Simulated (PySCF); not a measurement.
## Ionising AlAt

M06; basis Al cc-pV(D+d)Z, At cc-pVDZ-PP with ECP60; scalar-relativistic core potentials; PySCF 2.14. Neutral (UKS): singlet (closed shell), Re = 2.664 Å, ωe = 288 cm⁻¹, De = 3.71 eV, HOMO -6.47 eV, LUMO -1.77 eV.

AlAt⁺ (UKS): doublet (σ ↑), Re = 2.556 Å, ωe = 299 cm⁻¹. The energies at the minima are -504.94871 hartree for AlAt and -504.63835 for AlAt⁺.

**Question.** Work out the adiabatic ionisation energy, without and with harmonic zero-point energies (1 hartree = 27.2114 eV, 1 eV = 8065.5 cm⁻¹), and the change of the bond length.

**Answer.** At M06: 0.31036 hartree = 8.445 eV between the minima; the zero-point term (299.0 − 288.0)/2 cm⁻¹ = +0.001 eV makes it 8.446 eV. Re changes by -10.8 pm against the neutral. Minus the HOMO energy is 6.47 eV, -1.98 eV from the value between the minima; self-interaction puts the Kohn–Sham level too high, less so with exact exchange. The electron leaves a σ orbital, and the shorter bond of the ion fits an antibonding orbital, or a change in how ionic the bond is.

Spin–orbit coupling is left out, which matters for elements this heavy, above all for dissociation energies. States were picked by a PBE0 search and need not be the measured ground states.
